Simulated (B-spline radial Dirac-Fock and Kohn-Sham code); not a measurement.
**Scattering functions of Sc¹⁹⁺**

System: scandium as Sc¹⁹⁺, 1s2.

Input file task.json (cfg lists n, l and occupation; rrms is the nuclear radius in fm):

```json
{"items": [{
  "Z": 21,
  "q": 19,
  "cfg": [[1, 0, 2]],
  "A": 45,
  "rrms": 3.5459,
  "do": ["scatter"],
  "s": [0.0, 0.04, 0.05, 0.06, 0.07, 0.09, 0.12, 0.15, 0.19, 0.24, 0.3, 0.38, 0.47, 0.6, 0.75, 0.95, 1.2, 1.51, 1.9, 2.4, 3.03, 3.82, 4.82],
  "pz": [0, 0.1, 0.13, 0.17, 0.23, 0.31, 0.4, 0.54, 0.71, 0.94, 1.2, 1.6, 2.2, 2.9, 3.8, 5.0, 6.6, 8.8, 12.0, 15.0, 20.0],
  "hv_scatter": [2000, 5000, 8047.8, 20000, 30000, 50000, 500000, 1000000]
}]}
```

Command: `python xray_run.py task.json out`

Model: Dirac-Fock orbitals of the configuration average with a finite nucleus. Program: a radial finite-basis atomic code. f₀ is the Fourier transform of the spherical electron density, S the Waller-Hartree incoherent function, and s = sin θ/λ. The electron scattering factor follows from the Mott-Bethe formula f_e = 0.023934 Å⁻¹·(Z − f₀)/s².

| s (Å⁻¹) | f₀ | S | f_e (Å) |
| --- | --- | --- | --- |
| 0 | 2.000 | 0.000 | – |
| 0.04 | 2.000 | 0.000 | 284.219 |
| 0.05 | 2.000 | 0.001 | 181.901 |
| 0.06 | 2.000 | 0.001 | 126.321 |
| 0.07 | 1.999 | 0.001 | 92.808 |
| 0.09 | 1.999 | 0.002 | 56.144 |
| 0.12 | 1.999 | 0.003 | 31.582 |
| 0.15 | 1.998 | 0.005 | 20.213 |
| 0.19 | 1.996 | 0.007 | 12.599 |
| 0.24 | 1.994 | 0.012 | 7.897 |
| 0.3 | 1.991 | 0.018 | 5.055 |
| 0.38 | 1.985 | 0.029 | 3.152 |
| 0.47 | 1.977 | 0.045 | 2.061 |
| 0.6 | 1.964 | 0.072 | 1.266 |
| 0.75 | 1.943 | 0.112 | 0.811 |
| 0.95 | 1.910 | 0.175 | 0.506 |
| 1.2 | 1.860 | 0.270 | 0.318 |
| 1.51 | 1.785 | 0.407 | 0.202 |
| 1.9 | 1.675 | 0.597 | 0.128 |
| 2.4 | 1.518 | 0.847 | 0.081 |
| 3.03 | 1.311 | 1.140 | 0.051 |
| 3.82 | 1.061 | 1.437 | 0.033 |
| 4.82 | 0.789 | 1.688 | 0.021 |

f₀ starts at the number of electrons, 2, and has fallen to half at s ≈ 4.05 Å⁻¹. The sum of ⟨r²⟩ over the electrons is 0.01395 bohr². For an ion f_e diverges as s goes to zero, because of the net charge.

Values without a named source are computed, but for edge energies of neutral atoms, which are taken from tables.
